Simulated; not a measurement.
Zn(iPr)2 (C6H14Zn). Charge 0, multiplicity 1. Geometry r2SCAN-D4/def2-SVP; atoms count from 1.

```xyz
21

C    -0.955    1.267   -1.160
C    -0.273    2.639   -1.167
C    -2.434    1.383   -0.778
C     0.949   -1.270    1.157
C     2.431   -1.374    0.781
C     0.279   -2.648    1.165
Zn   -0.005   -0.004   -0.004
H    -0.899    0.852   -2.187
H     0.778    2.588   -1.498
H    -0.277    3.106   -0.166
H    -0.792    3.347   -1.844
H    -2.974    2.078   -1.451
H    -2.960    0.415   -0.824
H    -2.564    1.776    0.246
H     0.885   -0.853    2.182
H     2.948   -0.401    0.826
H     2.569   -1.770   -0.241
H     2.974   -2.062    1.459
H     0.801   -3.349    1.847
H    -0.773   -2.605    1.491
H     0.292   -3.117    0.166
```

Another isomer (singlet) lies 0.54 eV lower at PBE0-D4/def2-TZVP; other spin states weren't run for this one.

Estimate the Mulliken populations from the PBE0/def2-TZVP orbitals of the program.


```json
{"atom": "C1", "charge (e)": "-0.08", "d electrons": "–"}
{"atom": "C2", "charge (e)": "-0.42", "d electrons": "–"}
{"atom": "C3", "charge (e)": "-0.42", "d electrons": "–"}
{"atom": "C4", "charge (e)": "-0.08", "d electrons": "–"}
{"atom": "C5", "charge (e)": "-0.42", "d electrons": "–"}
{"atom": "C6", "charge (e)": "-0.42", "d electrons": "–"}
{"atom": "Zn7", "charge (e)": "0.27", "d electrons": "9.99"}
{"atom": "H8", "charge (e)": "0.08", "d electrons": "–"}
{"atom": "H9", "charge (e)": "0.12", "d electrons": "–"}
{"atom": "H10", "charge (e)": "0.11", "d electrons": "–"}
{"atom": "H11", "charge (e)": "0.11", "d electrons": "–"}
{"atom": "H12", "charge (e)": "0.11", "d electrons": "–"}
{"atom": "H13", "charge (e)": "0.12", "d electrons": "–"}
{"atom": "H14", "charge (e)": "0.11", "d electrons": "–"}
{"atom": "H15", "charge (e)": "0.08", "d electrons": "–"}
{"atom": "H16", "charge (e)": "0.12", "d electrons": "–"}
{"atom": "H17", "charge (e)": "0.11", "d electrons": "–"}
{"atom": "H18", "charge (e)": "0.11", "d electrons": "–"}
{"atom": "H19", "charge (e)": "0.11", "d electrons": "–"}
{"atom": "H20", "charge (e)": "0.12", "d electrons": "–"}
{"atom": "H21", "charge (e)": "0.11", "d electrons": "–"}
```
Mulliken values depend strongly on the basis.

And the Mayer bond orders between heavy atoms (over 0.3)?

C1–Zn7 0.82 (1.96 Å); C4–Zn7 0.82 (1.96 Å); C1–C2 1.02 (1.53 Å); C1–C3 1.02 (1.53 Å); C4–C5 1.02 (1.53 Å); C4–C6 1.02 (1.53 Å).
